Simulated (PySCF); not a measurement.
The PySCF input:
```python
from pyscf import gto, scf, dft

mol = gto.M(
    atom='''
C     0.016669   -0.110918    0.826671
C     0.004089   -0.699050   -0.533825
C    -0.021629    0.582254   -0.592081
H     0.937550   -0.073548    1.395990
H    -0.884396   -0.108661    1.428017
H    -0.047925    1.548496   -1.028600
''',
    basis='6-311g**',
    charge=0,
    spin=1,
    verbose=4,
)

mf = dft.UKS(mol)
mf.xc = 'wb97x'
mf.kernel()
mf.analyze()
```

### Question
Give the <S^2> at the level WB97X/6-311G** (PySCF).

### Answer
0.761

### Question
Give the dipole moment at the level WB97X/6-311G**.

### Answer
1.59 D

### Question
What is the computed HOMO energy (WB97X/6-311G**)?

### Answer
-9.52 eV

### Question
What total energy does WB97X/6-311G** give?

### Answer
-115.930059 Ha

### Question
What is the computed nuclear repulsion energy (WB97X/6-311G**)?

### Answer
57.5085 Eh

### Question
What number of basis functions does WB97X/6-311G** give?

### Answer
72

These values belong to the state on which the SCF converged, which isn't shown to be the lowest.
